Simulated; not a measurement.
A set of 12 reactions (ligand exchange), with CCSD(T)/CBS values in kJ/mol:

```
                                                                                   reaction      ΔE
`[OH][Sn]([F])([F])[SiH3]` + `[OH][GeH2][OH]` → `[OH][GeH2][O][SiH3]` + `[OH][SnH]([F])[F]`   -59.9
                            `BCS[SiH](F)Cl` + `OC[SiH2]Cl` → `BOC[SiH2]Cl` + `CS[SiH](F)Cl`  -121.7
                                  `C=C[CH2][SnH3]` + `[SiH3]S` → `[SiH3][S][SnH3]` + `C=CC`   -85.9
                                             `NN[SiH3]` + `O[AsH2]` → `O[AsH][SiH3]` + `NN`    15.8
                               `O[SiH2][SiH2][GeH3]` + CH₃SH → `CS[SiH2]O` + `[SiH3][GeH3]`   -70.6
                                       `Cl[SiH2]I` + `CO[SiH2]S` → `CO[SiH2]S[SiH2]Cl` + HI    13.4
                            `C[S][Sn]([F])([F])[F]` + HCl → `[F][Sn]([F])([F])[Cl]` + CH₃SH    -4.5
                         `[SiH3]NB[SeH]` + `C[SiH2][TeH]` → `C[SiH2][Te][SiH3]` + `NB[SeH]`   -22.7
                              `C=[CH][Al]([OH])[OH]` + CH₃OH → `C[O][Al]([OH])[OH]` + `C=C`  -122.3
                      `N[SiH2][AlH2]` + `C[Si](O)(F)F` → `C[Si](F)(F)[O][AlH2]` + `N[SiH3]`  -174.0
                                                       `NB(F)[TeH]` + H–F → `NB(F)F` + H₂Te   -96.4
 `O[SiH2][SiH2][GeH3]` + `[CH3][Al]([OH])[F]` → `[CH3][Al]([F])[O][GeH3]` + `O[SiH2][SiH3]`    -7.3
```

Program: an electronic-structure code. Geometries: PBE0-D4/def2-TZVP. ΔE: electronic, gas phase. CCSD(T)/CBS is the MP2 limit (def2-TZVPP, def2-QZVPP) plus CCSD(T) − MP2 in def2-TZVPP, frozen cores. This one scheme is used for every species. Functionals use def2-TZVPP. B3LYP here is the variant with VWN-RPA as its local correlation; programs differ in this. def2 core potentials past Kr. For As, Ge, I, Se, Sn, Te outer-core shells are correlated without core-valence functions, which leaves a few kJ/mol of doubt a bond. Scalar relativity is left out up to krypton. Each species was taken in one conformer, which may not be the lowest. Close contacts that the SMILES don't draw, and that count in the energies: S···B 2.11 Å in `BCS[SiH](F)Cl`.

**Question.** Give the mean, mean absolute and largest difference (level minus CCSD(T)/CBS, kJ/mol) for: PBE-D4, r2SCAN-D4, PBE0-D4, B3LYP-D4, ωB97M-V, PBE, r2SCAN, HF/def2-TZVPP, MP2/def2-TZVPP, SCS-MP2/def2-TZVPP, HF/def2-QZVPP, MP2/def2-QZVPP, HF/CBS(def2), MP2/CBS(def2). (Best estimate.)

**Answer.** The program gave:
| level | mean | mean absolute | largest |
| --- | --- | --- | --- |
| PBE-D4 | 6.9 | 11.0 | 26.6 |
| r2SCAN-D4 | -0.5 | 3.2 | -11.6 |
| PBE0-D4 | 3.8 | 7.7 | 19.4 |
| B3LYP-D4 | -2.1 | 3.8 | -12.4 |
| ωB97M-V | -1.9 | 3.3 | -12.8 |
| PBE | 6.8 | 10.0 | 27.2 |
| r2SCAN | -0.5 | 3.1 | -12.7 |
| HF/def2-TZVPP | -14.5 | 21.2 | -50.2 |
| MP2/def2-TZVPP | -1.7 | 4.3 | -9.6 |
| SCS-MP2/def2-TZVPP | -4.3 | 7.1 | -15.6 |
| HF/def2-QZVPP | -15.2 | 22.5 | -51.1 |
| MP2/def2-QZVPP | -1.3 | 4.3 | -10.5 |
| HF/CBS(def2) | -15.3 | 22.6 | -51.3 |
| MP2/CBS(def2) | -0.5 | 4.5 | 9.8 |

The largest T1 diagnostic in the set is 0.015, for `[OH][SnH]([F])[F]` (customary mark 0.02).

CCSD(T)/CBS is a level of theory with its own doubt, and the functionals carry their triple-zeta basis error, so these figures describe this set and don't rank the functionals.

Wall-clock times of runs on species here (2 to 13 atoms): PBE-D4/def2-TZVPP single point (46 runs), 0.2 to 10 s each on 2 to 4 threads, plus one NVIDIA H100 GPU for one of the runs; B3LYP-D4/def2-TZVPP single point (46 runs), 0.25 to 9 s each on 2 to 4 threads, plus one NVIDIA H100 GPU for one of the runs; B97M-V/def2-TZVPP single point (38 runs), 0.45 to 16 s each on 2 to 4 threads; CCSD(T)/def2-QZVPP single point (10 runs), 0.75 s to 3.7 min each on 2 to 4 threads, plus one NVIDIA H100 GPU for 2 of the runs; MP2/def2-QZVPP single point (36 runs), 5 to 35 s each on 2 to 4 threads, plus one NVIDIA H100 GPU for one of the runs; CCSD(T)/def2-TZVPP single point (46 runs), 0.25 s to 7.6 min each on 2 to 4 threads, plus one NVIDIA H100 GPU for 3 of the runs. They ran on various AMD EPYC, Arm Neoverse and Intel Xeon processors (where recorded). Some hosts and some GPUs were shared, and the program was a development build.
